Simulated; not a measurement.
The numbers below are computed, except where a source is named.
Task: Excited configurations of the radon ion Rn+: one electron is placed in a higher orbital outside [Hg] 6p4. The ground configuration is [Hg] 6p5. Level of theory: Dirac Kohn-Sham, PBE, spin-unpolarised, spherical densities, finite nucleus; open shells are shared between the two j in proportion to 2j + 1; Fermi nuclear charge, rms radius 5.6915 fm (a radial shooting solver on a logarithmic mesh with Libxc functionals). Excitation = E - E(ground); binding = E(ion) - E, where the ion is the core of charge +2; n* = 2/sqrt(2 binding) in atomic units, and the quantum defect is n - n*. Eigenvalue and <r> are those of j = l + 1/2.

outer orbital  excitation (eV)  binding (eV)     n*  quantum defect  eigenvalue (eV)  <r> (bohr)
5f                      16.651         4.004  3.687           1.313           -2.444       6.717
6d                      12.831         7.824  2.637           3.363           -5.074       4.126
6f                      17.715         2.940  4.302           1.698           -2.088       11.14
7p                      13.905         6.750  2.839           4.161           -4.957       6.093
7d                      16.541         4.114  3.637           3.363           -3.110       9.009
7f                      18.603         2.052  5.150           1.850           -1.572       17.64

Estimate the row for 7s.

Result: excitation (eV) 11.229; binding (eV) 9.426; n* 2.403; quantum defect 4.597; eigenvalue (eV) -7.196; <r> (bohr) 4.602. The Delta-SCF ionisation energy is 20.655 eV (NIST Atomic Spectra Database: 19.0 eV, theoretical). Self-interaction in the functional shifts the binding energies and quantum defects, so they are the method's values and not measured ones. Spin polarisation and multiplet splitting are left out, so open shells lie too high by an amount that depends on their filling. Sharing an open shell by 2j + 1 raises it above the true ground level by a part of the spin-orbit splitting, which enters the differences from NIST.

Beside tabulated values, note that spin-unpolarised runs miss the spin-polarisation part of the exchange energy of open shells.

Run times: 9 timed runs behind this took 0.16 to 0.28 s of wall time each (median 0.19 s), on one thread (processor not recorded).
